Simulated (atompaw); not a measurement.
**Building the PAW (atompaw) potential for Ra (Z = 88) (LDA (PW92), scalar-relativistic).**

Input for atompaw 4.2.0.5:

```
Ra 88
LDA-PW scalarrelativistic loggrid 2001 logderivrange -5 5 251
7 7 6 4 0 0
7 1 0
6 2 0
0 0 0
c
c
c
c
c
v
v
c
c
c
c
v
v
c
c
c
v
c
2
3.00 2.90 2.70 2.65
n
n
y
1.1
n
bloechl sinc
3 0 ultrasoft
PWSCFOUT
UPFDX 0.0125d0 UPFXMIN -7.d0 UPFZMESH 88.d0
END
```

Command:

```bash
atompaw < Ra.input > Ra.log
```

The program printed (summary file):

```
Completed calculations for Ra (AE)

 Exchange-correlation type: LDA, Perdew-Wang correlation

 Radial integration grid is logarithmic
 r0 =   7.8597703E-05 h =   6.9165979E-03   n =      2001 rmax =   8.0000000E+01

 Scalar relativistic calculation

 AEatom converged in  36 iterations
   nz     =  88.00
   delta  =       6.654375745039E-15

 All Electron Orbital energies:
  n  l      occupancy      energy
  1  0      2.0000000E+00 -7.6560023E+03
  2  0      2.0000000E+00 -1.4070868E+03
  3  0      2.0000000E+00 -3.4900588E+02
  4  0      2.0000000E+00 -8.5559969E+01
  5  0      2.0000000E+00 -1.7827535E+01
  6  0      2.0000000E+00 -2.5863523E+00
  7  0      2.0000000E+00 -2.5143430E-01
  2  1      6.0000000E+00 -1.1854919E+03
  3  1      6.0000000E+00 -2.8679216E+02
  4  1      6.0000000E+00 -6.5209637E+01
  5  1      6.0000000E+00 -1.1730774E+01
  6  1      6.0000000E+00 -1.2276457E+00
  7  1      0.0000000E+00 -7.7699489E-02
  3  2      1.0000000E+01 -2.2915751E+02
  4  2      1.0000000E+01 -4.3515286E+01
  5  2      1.0000000E+01 -5.0901574E+00
  6  2      0.0000000E+00 -1.0531551E-01
  4  3      1.4000000E+01 -2.0050084E+01

 Total energy
   Total                    :   -49923.06241425550979

 ---
 Completed calculations for Ra (SC)

 Exchange-correlation type: LDA, Perdew-Wang correlation

 Radial integration grid is logarithmic
 r0 =   7.8597703E-05 h =   6.9165979E-03   n =      2001 rmax =   8.0000000E+01

 Scalar relativistic calculation

 SCatom converged in   5 iterations
   nz     =  88.00
   delta  =       3.875166261503E-14

 Valence Electron Orbital energies:
  n  l      occupancy      energy
   6  0      2.0000000E+00 -2.5863523E+00
   7  0      2.0000000E+00 -2.5143429E-01
   6  1      6.0000000E+00 -1.2276457E+00
   7  1      0.0000000E+00 -7.7699490E-02
   6  2      0.0000000E+00 -1.0531551E-01

 Total energy
   Total                    :   -49923.06241421813320
   Valence                  :     -885.37769077427140

 PAW parameters:
       lmax =            2
         rc =    3.0148020275862750
        irc =         1527
   rc_shape =    2.9123207120579608
    rc_vloc =    2.7176902524774609
    rc_core =    2.6618781571352703
   Vloc: Non norm-conserving form with l= 3;e=   0.0000E+00
   Projector type: Bloechl + Gram-Schmidt ortho.
   Sinc^2 compensation charge shape zeroed at   2.9123E+00

 Number of basis functions     6
 No.   n  nodes  l      Energy         Cp coeff         Occ
  1    6    5    0   -0.2586352E+01 -0.8521749E+01  0.2000000E+01
  2    7    6    0   -0.2514343E+00 -0.1084758E+02  0.2000000E+01
  3    6    4    1   -0.1227646E+01 -0.7606599E+01  0.6000000E+01
  4    7    5    1   -0.7769949E-01 -0.8700519E+01  0.0000000E+00
  5    6    3    2   -0.1053155E+00 -0.7848694E+01  0.0000000E+00
  6  999    4    2    0.1100000E+01  0.5890167E+01  0.0000000E+00

 Eigenvalues of overlap operator (in the basis of projectors):
    1        1.51819910E-02
    2        1.16821121E-01
    3        4.62551049E-01
    4        1.99965172E+00
    5        2.46096549E+00
    6        5.99885562E+00

 Orbital leakage outside PAW augmentation regions
   orb  is_core?  %out_of_sphere
   1 0    T           0.00
   2 0    T           0.00
   3 0    T           0.00
   4 0    T           0.00
   5 0    T           0.00
   6 0    F           1.90
   7 0    F          88.03
   2 1    T           0.00
   3 1    T          -0.00
   4 1    T           0.00
   5 1    T           0.00
   6 1    F          10.67
   7 1    F          96.54
   3 2    T           0.00
   4 2    T           0.00
   5 2    T           0.01
   6 2    F          70.70
   4 3    T           0.00

 Summary of PAW energies
   Total valence energy     :   -885.37768999502077
   Smooth energy            :    -40.20979850229762
   One center               :   -845.16789149272313
   Smooth kinetic           :     23.42890634712003
   Vloc energy              :    -49.97688055826654
   Smooth exch-corr         :    -16.49694082252721
   One-center xc            :   -830.65429769290358
```

The run took about 11 s on one core of a shared server CPU.
